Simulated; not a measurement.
Species: BNH₄, net charge 0, triplet state. 
Structure (B3LYP-D3(BJ)/def2-TZVP minimum search):
```
N
H 1 1.0113
H 1 1.0168 2 112.37
B 1 1.4430 2 123.77 3 -180.00
H 4 1.2379 1 114.25 2 124.29
H 4 1.2379 5 97.76 1 -121.07
```
Charge 0, spin multiplicity 3.

Total electronic energies in hartree. Conventions: valence correlation only, UHF/UKS for unpaired electrons, spin-orbit terms neglected. Non-relativistic unless marked X2C. FCI takes restricted orbitals. CBS marks a two-point X^-3 extrapolation of the correlation energy; Hartree-Fock from the larger set. The bracket is a focal-point correction in the basis named.

```csv
level,program,energy (Eh)
HF/aug-cc-pVTZ,unnamed code,-81.37328
HF/cc-pVTZ,unnamed code,-81.37221
HF/def2-QZVPP,unnamed code,-81.37918
PBE-D3(BJ)/def2-TZVPD,unnamed code + dftd3,-81.80878
BLYP/def2-TZVPD,unnamed code,-81.88543
revPBE-D4/def2-TZVPD,unnamed code + dftd4,-81.90742
B2PLYP/def2-TZVPD,unnamed code,-81.83274
MP2/def2-SVPD,unnamed code,-81.54237
SCS-MP2/def2-SVP,unnamed code,-81.52655
CCSD/def2-SVP,unnamed code,-81.56182
CCSD(T)/def2-SVPD,unnamed code,-81.58951
X2C-CCSD(T)/cc-pVTZ-DK,unnamed code,-81.75915
FCI/STO-3G,unnamed code,-80.39042
"RI-MP2/CBS(aug-cc-pVTZ,aug-cc-pVQZ)+[CCSD(T)-MP2]/aug-cc-pVTZ",unnamed code,-81.7659
"RI-MP2/CBS(def2-TZVPPD,def2-QZVPPD)+[CCSD(T)-MP2]/def2-TZVPPD",unnamed code,-81.7655
```

Totals of different functionals don't rank their quality; only differences between species are comparable.
